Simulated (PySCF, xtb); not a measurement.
Ga(H)2(Me)(PH3) (CH8GaP), SMILES P.[GaH2][CH3] (of its parts, which are bonded in the computed structure), neutral, multiplicity 1.

Harmonic wavenumbers (cm⁻¹) from GFN2-xTB in xtb 6.7.1 at its own minimum, in rising order: 64, 72, 112, 116, 170, 211, 316, 448, 522, 530, 630, 663, 733, 1052, 1081, 1102, 1296, 1447, 1454, 1584, 1653, 2331, 2382, 2386, 2917, 2919, 2933.

What does r2SCAN-D4/def2-SVP (PySCF) give at its own minimum? (Estimate from the structure and the level; the computed values follow.)

80, 85, 112, 184, 203, 310, 396, 527, 554, 593, 722, 754, 766, 980, 1110, 1112, 1204, 1434, 1435, 1911, 1921, 2434, 2460, 2464, 3027, 3126, 3139. Paired by order, the mean absolute difference is 86 cm⁻¹ and the zero-point energies are 44.5 and 47.2 kcal/mol.
